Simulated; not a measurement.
Basis sets compared for ZnMe(CCH) (C3H4Zn). Charge 0, multiplicity 1. Geometry B3LYP-D4/def2-SVP. The program on 4 threads of Intel Xeon on a shared host; times are rough, and most runs start from earlier orbitals.

Cartesian coordinates in Å:
```
Zn 0.016 -0.023 -0.018
C 0.930 -1.375 -1.067
H 1.167 -1.000 -2.075
H 0.306 -2.277 -1.179
H 1.875 -1.676 -0.587
C -0.878 1.300 1.008
C -1.454 2.151 1.668
H -1.961 2.901 2.250
```

Binding counts from free atoms (Zn singlet, C triplet, H doublet) in the same basis, without a counterpoise term.

```json
{"level": "HF/STO-3G", "functions": "37", "energy (Eh)": "-1871.6554", "HOMO (eV)": "-3.52", "LUMO (eV)": "5.36", "binding per atom (eV)": "3.46", "wall time": "1.4 s"}
{"level": "HF/def2-TZVP", "functions": "165", "energy (Eh)": "-1893.7102", "HOMO (eV)": "-10.36", "LUMO (eV)": "1.97", "binding per atom (eV)": "2.81", "wall time": "3.8 s"}
{"level": "PBE-D4/def2-SVP", "functions": "93", "energy (Eh)": "-1895.2754", "HOMO (eV)": "-6.40", "LUMO (eV)": "-0.65", "binding per atom (eV)": "3.99", "wall time": "1.9 s"}
{"level": "PBE-D4/def2-TZVP", "functions": "165", "energy (Eh)": "-1895.6734", "HOMO (eV)": "-6.65", "LUMO (eV)": "-1.36", "binding per atom (eV)": "3.94", "wall time": "4.2 s"}
{"level": "r2SCAN-D4/def2-TZVP (with forces)", "functions": "165", "energy (Eh)": "-1896.0090", "HOMO (eV)": "-6.86", "LUMO (eV)": "-1.09", "binding per atom (eV)": "3.87", "wall time": "6 s"}
{"level": "PBE0-D4/def2-SVP", "functions": "93", "energy (Eh)": "-1895.3148", "HOMO (eV)": "-7.65", "LUMO (eV)": "0.29", "binding per atom (eV)": "3.91", "wall time": "3.6 s"}
{"level": "PBE0-D4/def2-TZVP", "functions": "165", "energy (Eh)": "-1895.7005", "HOMO (eV)": "-7.82", "LUMO (eV)": "-0.55", "binding per atom (eV)": "3.86", "wall time": "5 s"}
```

Question: Estimate the rows for PBE-D4/def2-TZVPD, r2SCAN-D4/def2-TZVPD, PBE0-D4/def2-TZVPD.

Answer: 
```tsv
level	functions	energy (Eh)	HOMO (eV)	LUMO (eV)	binding per atom (eV)	wall time
PBE-D4/def2-TZVPD	198	-1895.6745	-6.67	-1.38	3.94	5.5 s
r2SCAN-D4/def2-TZVPD	198	-1896.0098	-6.87	-1.11	3.87	9.1 s
PBE0-D4/def2-TZVPD	198	-1895.7014	-7.83	-0.59	3.87	7.5 s
```
